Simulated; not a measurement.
Fractional charge and spin in the 6p shell of protactinium: the spin-up occupation runs from 2 to 3 and the spin-down occupation from 2 to 3; the fullest corner is Pa+, [Hg] 5f(up 1, down 1) 7s2 6p(up 3, down 3). Calculated with a radial shooting solver on a logarithmic mesh with Libxc functionals: scalar-relativistic Kohn-Sham, r2SCAN, spin-polarised, spherical densities, finite nucleus; meta-GGA in the generalised Kohn-Sham scheme; Fermi nuclear charge, rms radius of each element as measured or else 0.836 A^(1/3) + 0.57 fm. Energy (eV) minus the two flat planes that join the four corners (they meet along the diagonal where the two added fractions sum to one electron); zero is where a piecewise linear energy would lie.

down \ up,2,2.25,2.5,2.75,3
2,0.000,-0.955,-1.271,-0.951,0.000
2.25,-0.955,-1.189,-0.792,0.229,-0.886
2.5,-1.271,-0.792,0.305,-0.739,-1.176
2.75,-0.951,0.229,-0.739,-1.105,-0.878
3,0.000,-0.886,-1.176,-0.878,0.000

Corners above the fullest one (they belong to Pa2+ and the next ion): (up 3, down 2) 34.968 eV, (up 2, down 3) 34.968 eV, (up 2, down 2) 80.961 eV. With half an added electron in each spin the energy lies 0.305 eV from the planes, and with half an added electron in spin up alone -1.271 eV. The planes are only a guide here: the flat-plane condition holds for ground states with one frontier orbital, while this shell lies below other occupied shells, so the corners above the fullest one are inner-hole states and not the ground states of those ions.

Cost: 15 timed runs behind this needed 0.44 to 0.6 s of wall time each (median 0.5 s), on one thread (processor not recorded).
